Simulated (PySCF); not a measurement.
## What the low excited states add to the polarisability

Mo(C(OH)H)(CO)5, C6H2MoO6 (singlet state).
SMILES: `[O+]#[C-]->[Mo](<-[C-]#[O+])(<-[C-]#[O+])(<-[C-]#[O+])(<-[C-]#[O+])<-[CH-]=[OH+]`

Theory: TDDFT CAM-B3LYP/def2-SVPD, vertical, gas phase, core orbitals frozen in the response, def2 core potentials past Kr (PySCF). Isolated species at its PBE0-D3(BJ)/def2-SVP geometry, gas phase. Spin–orbit coupling is left out.

Computed singlets:

```tsv
state	E (eV)	f
S1	2.66	0.0000
S2	3.14	0.0028
S3	3.63	0.035
S4	3.68	0.0069
S5	3.84	0.020
S6	3.90	0.085
S7	3.94	0.013
S8	4.02	0.0072
S9	4.22	0.0001
S10	4.36	0.0007
```

Question: Build the mean polarisability up from these states and compare it with the full response value.

Answer: Each state adds f / ΔE² (ΔE in hartree, 27.2114 eV).

```tsv
state	f/ΔE² (au)	running sum (au)	running share of α (%)
S1	0.00	0.00	0.0
S2	0.21	0.21	0.1
S3	1.97	2.18	1.5
S4	0.38	2.56	1.7
S5	0.98	3.54	2.4
S6	4.11	7.65	5.1
S7	0.63	8.28	5.5
S8	0.33	8.61	5.7
S9	0.01	8.62	5.7
S10	0.03	8.65	5.8
```

The full response gives 150.01 au (22.23 Å³), so 141.4 au comes from the higher roots of the same equations.

Question: By how much does the contribution of these states grow at 1064 nm?

Answer: With ω = 0.0428 hartree each state's term in the mean polarisability goes from f / ΔE² to f / (ΔE² − ω²); the sum over all 10 states goes from 8.65 to 9.54 au, a rise of 0.90 au.

The largest single term belongs to S6, which also has the largest f.

Timing: the TDDFT CAM-B3LYP/def2-SVPD run behind this (15 atoms in its input) took 13 min on one thread of Intel Xeon 6975P-C, with a peak memory of 1.9 GiB. The host was shared with other jobs.
